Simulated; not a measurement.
Q: The flerovium ion Fl13+ is in [Rn] 5f14 6d1. Calculated with a radial shooting solver on a logarithmic mesh with Libxc functionals: scalar-relativistic Kohn-Sham, PBEsol, spin-polarised, spherical densities, finite nucleus; Fermi nuclear charge, rms radius of each element as measured or else 0.836 A^(1/3) + 0.57 fm. Open shells are filled with parallel spins first. One electron is removed from 6d, 6p, 6s, 5f in turn, with full relaxation. Which removal costs least, and what does each cost?

A: 6d 211.67 eV; 6p 285.22 eV; 5f 321.46 eV; 6s 378.78 eV. The 6d electron leaves first.

Run times: 5 timed runs behind this needed 0.44 to 0.45 s of wall time each (median 0.45 s), on one thread (processor not recorded).
